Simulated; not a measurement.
Cm4+, 92 electrons, occupied as [Hg] 5f7 6p5 (not the ground configuration).

Calculated with a radial shooting solver on a logarithmic mesh with Libxc functionals: non-relativistic Kohn-Sham, PBE, spin-polarised, spherical densities, point nucleus; open shells are filled with parallel spins first (spin-orbit coupling, left out, can overturn this in heavy ions); relativity is left out, which matters for an element this heavy.

Energy parts (hartree):
| part | energy |
|---|---|
| total | -28393.9943 |
| kinetic | 28388.6245 |
| electron-nucleus | -67229.0057 |
| Hartree | 10912.2633 |
| exchange-correlation | -465.8764 |

Orbitals (lengths in bohr, moments of r in powers of bohr):
orbital  occ.  eigenvalue (hartree)   <1/r>
1s up       1             -4034.545   95.44
1s down     1             -4034.544   95.44
2s up       1             -707.0115   22.67
2s down     1             -707.0077   22.67
2p up       3             -685.0921   22.72
2p down     3             -685.0892   22.72
3s up       1             -181.7274   8.962
3s down     1             -181.6812   8.962
3p up       3             -170.9039   8.929
3p down     3             -170.8612   8.930
3d up       5             -150.6804   8.885
3d down     5             -150.6489   8.886
4s up       1             -47.89921   4.094
4s down     1             -47.88116   4.094
4p up       3             -42.82722   4.020
4p down     3             -42.80780   4.020
4d up       5             -33.35083   3.876
4d down     5             -33.32745   3.876
4f up       7             -20.16335   3.655
4f down     7             -20.12682   3.656
5s up       1             -11.64448   1.924
5s down     1             -11.48888   1.931
5p up       3              -9.62794   1.836
5p down     3              -9.46539   1.843
5d up       5              -6.07292   1.639
5d down     5              -5.89687   1.647
5f up       7              -1.95473   1.200
5f down     0              -1.77278   1.191
6s up       1              -2.81062  0.8413
6s down     1              -2.66983  0.8247
6p up       3              -2.21419  0.7599
6p down     2              -2.09382  0.7400

The highest occupied level is 5f up at -53.191 eV. Summed over all electrons, <r^2> = 47.77 bohr^2, which gives a Langevin (diamagnetic) susceptibility term of -37.8 x 10^-6 cm^3/mol. Spin moment in Bohr magnetons: 8. Virial ratio -V/T = 2.00019. The spin density at the nucleus is -0.976 e/bohr^3 (1s -0.115, 2s -0.462, 3s -1.162, 4s 0.181, 5s -4.854, 6s 5.436).

The calculation behind this took 0.25 s of wall time on one thread (processor not recorded).
